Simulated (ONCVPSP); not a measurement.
# Plane-wave convergence, ONCV potential for aluminium (Al)

```
Element                 : aluminium (Al)
Generator               : ONCVPSP 4.0.1
Type                    : optimised norm-conserving Vanderbilt (ONCV)
Functional              : PBE
Relativity              : scalar-relativistic
Frozen core             : [He]
Valence charge          : 11
Reference configuration : 2s2 2p6 3s2 3p1
Partial waves           : 2s+3s: rc 0.85 bohr, ncon 4, nbas 9, qcut 13.2 1/bohr, 2 projectors; 2p+3p: rc 0.90 bohr, ncon 4, nbas 8, qcut 16.1 1/bohr, 2 projectors; d scattering state at 0.29 Ha: rc 0.85 bohr, ncon 4, nbas 7, qcut 12.8 1/bohr, 1 projector
Local potential         : polynomial inside 0.65 bohr (lpopt 5, dvloc0 2 Ha)
Core correction         : none
```

**Question.** For each optimised wave give the share of its norm inside rc, the residual kinetic energy above qcut (Ha) and the cutoffs (Ha) for errors of 10, 1, 0.1 and 0.01 mHa per electron.

**Answer.**

```csv
wave,norm inside rc,residual KE,10 mHa,1 mHa,0.1 mHa,0.01 mHa
2s,0.819,7.2e-06,38.0,59.3,72.9,84.4
3s,0.030,1.4e-06,13.2,42.9,64.2,77.7
2p,0.844,1.8e-06,80.2,97.2,110.5,121.2
3p,0.018,2.8e-07,52.8,77.0,96.6,111.8
d projector 1,0.005,1.4e-06,7.5,22.8,45.2,64.5
```

The occupied waves need 97 Ha and 110 Ha for 1 and 0.1 mHa. Rows with under 1 % of the norm inside rc give no meaningful cutoff. 1 of 4 tests not solved or not reliable.

The ONCVPSP run behind this took 5.2 s of wall time on one thread (processor not recorded).
